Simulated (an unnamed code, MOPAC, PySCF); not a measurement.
adamantane-like cage (HSn)3(methylSn)S6, neutral singlet in the gas phase. In the def2 sets core potentials replace the inner electrons of Sn. The geometry has C3 symmetry (within 0.05 Å) and had no frequency check at the DFT level, so a distortion to lower symmetry isn't ruled out.

Z-matrix (Å, degrees):
```
Sn
C 1 2.1312
H 2 1.0983 1 108.84
H 2 1.0983 3 110.09 1 119.23
H 2 1.0983 3 110.09 4 121.54
S 1 2.4229 2 107.10 3 56.26
Sn 6 2.4145 1 104.28 2 180.00
H 7 1.7059 6 106.93 1 179.98
S 7 2.4181 8 106.49 6 120.15
S 7 2.4181 8 106.51 9 119.72
Sn 10 2.4181 7 103.79 8 -179.82
H 11 1.7059 10 106.48 7 179.82
S 11 2.4144 12 106.92 10 -120.15
S 11 2.4182 12 106.50 10 119.72
Sn 14 2.4181 11 103.79 12 -179.82
H 15 1.7059 14 106.50 11 179.82
S 15 2.4144 16 106.92 14 -120.15
```
Charge 0, spin multiplicity 1.

All levels are single points at this geometry (PBE0-D3(BJ)/def2-SVP); Pople sets use spherical d functions. Orbital energies aren't observables, and empty levels follow the basis.

```csv
level,HOMO (eV),LUMO (eV),gap (eV),dipole (D),"vertical IE, Delta-SCF (eV)"
B3LYP-D3(BJ)/def2-SVP in the unnamed code,-7.06,-2.06,5.00,1.45,–
CAM-B3LYP-D3(BJ)/def2-SVP in the unnamed code,-8.60,-0.84,7.76,1.38,–
PBE-D3(BJ)/def2-SVP in the unnamed code,-6.15,-2.67,3.47,1.51,–
B3LYP/6-31G* (LANL2DZ on Sn) in PySCF,-7.41,-2.46,4.96,1.54,8.95
PBE/6-31G* (LANL2DZ on Sn) in PySCF,-6.48,-3.05,3.43,1.64,–
HF/6-31G* (LANL2DZ on Sn) in PySCF,-10.60,0.65,11.25,1.45,10.17
AM1 in MOPAC,-10.11,-3.91,6.20,1.06,–
PM3 in MOPAC,-10.36,-3.98,6.38,1.33,–
PM6 in MOPAC,-9.82,-2.04,7.78,0.21,–
PM7 in MOPAC,-9.38,-1.76,7.63,0.07,–
```

The unnamed code is a quantum-chemistry and plane-wave program.
